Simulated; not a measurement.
Ideal-gas functions of CH4FInSi (`F[CH]1[SiH2][InH]1`) at 800 K and 1 bar, from a frequency run at PBE0-D4/def2-TZVP.

Molar mass 177.95 g/mol, point group C1 (symmetry number 1), electronic degeneracy 1, moments of inertia 104.718, 263.895, 355.085 u Å². Harmonic wavenumbers (cm⁻¹, unscaled): 153, 232, 278, 312, 339, 402, 429, 602, 659, 709, 849, 931, 1094, 1311, 1832, 2155, 2190, 2974.

Use S(trans) = R[1.5 ln M + 2.5 ln T − 1.1517]; rotational temperatures θ = 24.2544 K / I; S(rot) = R[ln(√π/σ · √(T³/θAθBθC)) + 1.5]; for each mode x = 1.438777 ν̃/T, S = R[x/(eˣ − 1) − ln(1 − e⁻ˣ)] and H = RT x/(eˣ − 1); 1 cm⁻¹ = 0.0119627 kJ/mol; R = 8.31446 J/(mol·K).

Question: By hand: the entropy, in J/(mol·K).

Answer: Translation 194.0. Rotation: θ = 0.2316, 0.0919, 0.0683 K, giving 127.8. Vibration, mode by mode: 19.07, 15.64, 14.16, 13.23, 12.56, 11.19, 10.67, 8.05, 7.37, 6.84, 5.56, 4.94, 3.91, 2.88, 1.37, 0.86, 0.81, 0.25, in all 139.4. Electronic 0.0. Sum 461.2 J/(mol·K).

Question: By hand: H − E and G − E in kJ/mol, counted from the electronic energy.

Answer: Zero-point energy ½ × 17451 × 0.0119627 = 104.4; thermal vibration 56.7; translation, rotation and pV give 4 RT = 26.6. H − E = 187.7 kJ/mol, and G − E = 187.7 − 800 × 461.2/1000 = -181.3 kJ/mol.

Vibration gives 30 % of the entropy. The sum counts one conformer and one mirror image; others add a mixing term.

Wall-clock times of runs on this molecule (8 atoms): PBE0-D4/def2-TZVP relaxation, 51 s; PBE0-D4/def2-TZVP vibrational analysis, 3.1 min. They ran on 2 threads of Arm Neoverse V1. The hosts were shared with other jobs. The program was a development build.
